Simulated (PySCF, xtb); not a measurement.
B(H)2(F)(HNMe2) (C₂H₉BFN), SMILES BF.CNC (of its parts, which are bonded in the computed structure), neutral, multiplicity 1.

Harmonic wavenumbers (cm⁻¹) from GFN2-xTB in xtb at its own minimum, in rising order: 96, 208, 222, 254, 322, 366, 439, 607, 863, 935, 978, 982, 1012, 1048, 1065, 1091, 1180, 1213, 1228, 1234, 1351, 1409, 1419, 1465, 1472, 1476, 1488, 2447, 2470, 2969, 2975, 3034, 3039, 3050, 3053, 3330.

Question: What does PBE-D3(BJ)/def2-SVP (PySCF) give at its own minimum? (The exact figures need the calculation; the answer reports its results.)

Answer: 106, 210, 223, 257, 330, 374, 436, 640, 841, 914, 982, 996, 1009, 1038, 1085, 1124, 1150, 1203, 1214, 1239, 1362, 1377, 1392, 1416, 1421, 1423, 1438, 2344, 2397, 2980, 2984, 3082, 3084, 3108, 3114, 3390. Paired by order, the mean absolute difference is 28 cm⁻¹ and the zero-point energies are 74.0 and 73.9 kcal/mol.
